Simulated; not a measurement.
All-electron atom: the oxygen ion O3+ in 1s1.75 2s2 2p1.25 (fractional occupations, a model configuration).

All-electron calculation, scalar-relativistic Kohn-Sham, PBE, spin-unpolarised, spherical densities, finite nucleus; Fermi nuclear charge, rms radius 2.6991 fm. Program: a radial shooting solver on a logarithmic mesh with Libxc functionals.

Energy parts (eV):
total: -1804.701
kinetic: 1804.018
electron-nucleus: -3989.006
Hartree: 548.575
exchange-correlation: -168.287

Orbitals (lengths in bohr, moments of r in powers of bohr):
\begin{tabular}{lrrr}
orbital & occ. & eigenvalue (eV) & <r^2> \\ \hline
1s & 1.75 & -603.7145 & 0.05238 \\
2s & 2 & -81.3573 & 1.090 \\
2p & 1.25 & -67.0367 & 0.9880 \\
\end{tabular}

The highest occupied level is 2p at -67.037 eV. Summed over all electrons, <r^2> = 3.506 bohr^2, which gives a Langevin (diamagnetic) susceptibility term of -2.78 x 10^-6 cm^3/mol. The density falls to 0.001 e/bohr^3 at r = 2.33 bohr.

Cost: the calculation behind this took 0.04 s of wall time on one thread (processor not recorded).
